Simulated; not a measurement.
The input (input.yaml):

```yaml
crystal:
  periodic: [false, false, false]
  atoms:
    - { symbol: Sn, position_ang: [0.0, 0.0, 0.0] }
    - { symbol: C, position_ang: [0.0, 0.0, 2.5] }
    - { symbol: H, position_ang: [-0.9996, -0.3092, 2.8705] }
    - { symbol: H, position_ang: [0.7676, -0.7111, 2.8705] }
    - { symbol: H, position_ang: [0.232, 1.0203, 2.8705] }
    - { symbol: H, position_ang: [1.6408, 0.0, -0.5794] }
    - { symbol: H, position_ang: [-0.8195, 1.4198, -0.5794] }
    - { symbol: H, position_ang: [-0.8195, -1.4198, -0.5794] }
    - { symbol: F, position_ang: [1.1381, 1.7163, 0.6842] }
    - { symbol: H, position_ang: [0.7711, 1.1629, 1.8676] }
basis:
  gaussian: { orbitals: def2-SVP }
hamiltonian:
  xc: hf
relax:
  f_tol: 0.15
  max_steps: 25
  restrain:
    - { distance: [0, 8], at: 3.07, k: 30.0 }
    - { distance: [9, 1], at: 2.31, k: 30.0 }
    - { distance: [0, 1], at: 2.15, k: 30.0 }
    - { distance: [9, 8], at: 0.92, k: 30.0 }
```

Run as:

```bash
$ dft run input.yaml --threads 1 --pin off --max-ram 2048MiB --backend cpu --events-out ev --progress --plain --runs-dir out
```

Hardware: 1 thread of Arm Neoverse V2 (shared host).

Q: Roughly how long does this run take, and how much memory?

A: 29 s, with a peak of 0.17 GiB, for 12 ionic steps.
